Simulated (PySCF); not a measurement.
rubidium atom (Rb), doublet (core potentials on Rb).

The PySCF input:
```python
from pyscf import gto, scf, dft

mol = gto.Mole()
mol.atom = '''
    Rb    0.00000000    0.00000000    0.00000000
'''
mol.basis = 'def2-svp'
mol.ecp = {'Rb': 'def2-svp'}
mol.spin = 1
mol.verbose = 4
mol.build()

mf = dft.UKS(mol)
mf.xc = 'b97m_v'
mf.kernel()
```

Question: What does this run give for the number of basis functions, <S^2>, total energy?

Answer: 
The number of basis functions is 24, the <S^2> is 0.751 and the total energy is -24.1026 Eh.

These values belong to the state on which the SCF converged, which isn't shown to be the lowest.
